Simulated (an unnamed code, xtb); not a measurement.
One start relaxed at several levels (xtb for GFN2-xTB, else the unnamed code in def2-TZVP; the unnamed code runs restricted): C2H6OSi2 (intended: SMILES C1=C[SiH2][SiH2]O1), flat 2D drawing with 0.05 A of noise.

```xyz
11

C      0.7880     1.0602    -1.3643
C     -0.7814     1.0120    -0.6421
Si    -0.7815    -0.1883     0.4911
Si     0.7615    -0.9175     0.4726
O      1.6156    -0.1036    -0.6449
H      1.1881     1.7555    -2.1018
H     -1.4285     1.7067    -0.9321
H     -1.1464    -1.0910     1.5441
H     -2.1986     0.2706     0.7677
H      1.9381    -1.7522     0.8301
H      0.0453    -1.7524     1.5796
```
Charge 0, spin multiplicity 1.

Bonds are judged by distance (1.2 times the sum of covalent radii, 1.32 for bridging hydrogen, 1.5 where pieces are held stiffly; atoms across a flat four-ring of two O, N, S or halogen bridges, and doubly bridged s-block atoms, are not joined).

```csv
level,first stationary point,lowering from it (kcal/mol),final structure,point group,C–C bonds (Å),C–O bonds (Å),C–Si bonds (Å),lowest mode (cm⁻¹),"rough cost (core-s, shared machine)"
GFN2-xTB,minimum,0.0,same bonds,Cs,1.332,1.344,1.881,145,-
PBE,minimum of the loosely bound pieces,0.0,"complex of C2H4OSi2 + H2 (closest contact H···H 3.1 Å), [H][H].c1c[siH][siH]o1",C1,1.370,1.345,1.831,39,500
PBE0,minimum of the loosely bound pieces,0.0,"complex of C2H4OSi2 + H2 (closest contact H···H 3.0 Å), [H][H].c1c[siH][siH]o1",C1,1.359,1.331,1.821,56,800
```

PBE: Another start of this set ends 43.6 kcal/mol lower at this level (the intended structure, SMILES C1=C[SiH2][SiH2]O1; Cs).
PBE, PBE0: Distances between the pieces and their soft modes are only loosely converged.
PBE0: Another start of this set ends 51.4 kcal/mol lower at this level (the intended structure, SMILES C1=C[SiH2][SiH2]O1; Cs).
